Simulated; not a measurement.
Gas-phase electronic energies from the program, PBE0-D4/def2-TZVP geometries. CCSD(T)/CBS adds triple-zeta CCSD(T) − MP2 to the extrapolated MP2 energy (def2 sets, frozen cores). DFT in def2-TZVPP. B3LYP here is the variant with VWN-RPA as its local correlation; programs differ in this. For Br outer-core shells are correlated without core-valence functions, which leaves a few kJ/mol of doubt a bond. Scalar relativity is left out up to krypton. Each species was taken in one conformer, which may not be the lowest.

`F[SiH](F)/C=C\[SiH3]` + `C[Si](O)(O)Br` → `C[Si](O)(Br)O[SiH3]` + `C=C[SiH](F)F`  (ligand exchange at the Si–C bond)

```
             level  ΔE (kJ/mol)  difference from CCSD(T)/CBS
            PBE-D4        -97.0                         19.7
         r2SCAN-D4       -111.2                          5.5
           PBE0-D4       -104.8                         11.9
          B3LYP-D4       -115.8                          0.9
           ωB97X-V       -114.6                          2.1
           ωB97M-V       -113.6                          3.1
            B2PLYP       -118.6                         -1.9
               PBE        -97.4                         19.3
            r2SCAN       -111.0                          5.7
              PBE0       -104.9                         11.8
             B3LYP       -116.6                          0.1
     HF/def2-TZVPP       -139.4                        -22.7
    MP2/def2-TZVPP       -117.9                         -1.2
SCS-MP2/def2-TZVPP       -122.0                         -5.3
   CCSD/def2-TZVPP       -120.0                         -3.3
CCSD(T)/def2-TZVPP       -116.3                          0.4
     HF/def2-QZVPP       -141.6                        -24.9
    MP2/def2-QZVPP       -118.9                         -2.2
SCS-MP2/def2-QZVPP       -122.9                         -6.2
      HF/CBS(def2)       -141.9                        -25.2
     MP2/CBS(def2)       -118.4                         -1.7
    CCSD/CBS(def2)       -120.4                         -3.7
       CCSD(T)/CBS       -116.7                            0
```

Largest T1 diagnostic among the species: 0.012.

In def2-TZVPP, CCSD(T) changes the Hartree–Fock value by +23.1 kJ/mol (the triples alone add +3.7 kJ/mol) and MP2 changes it by +21.5 kJ/mol. From PBE to PBE0 (25 % exact exchange), in def2-TZVPP and without D4, ΔE moves by −7.5 kJ/mol.

CCSD(T)/CBS has its own doubt, a few kJ/mol and more with outer-core shells, so smaller differences from it don't rank the levels.

Wall times of runs on species here (9 to 13 atoms): PBE-D4/def2-TZVPP single point (4 runs), 2 to 17 s each on 2 threads, plus one NVIDIA H100 GPU for 2 of the runs; r2SCAN-D4/def2-TZVPP single point (4 runs), 2.5 to 18 s each on 2 threads, plus one NVIDIA H100 GPU for 2 of the runs; wB97M-V/def2-TZVPP single point (4 runs), 3.6 to 26 s each on 2 threads, plus one NVIDIA H100 GPU for 2 of the runs; PBE0-D4/def2-TZVP vibrational analysis (2 runs), 87 s to 3.5 min each on 2 threads, plus one NVIDIA H100 GPU for one of the runs. The processor was AMD EPYC 7R13 (where recorded). Some hosts and some GPUs were shared, so the times are rough. The program was a development build.
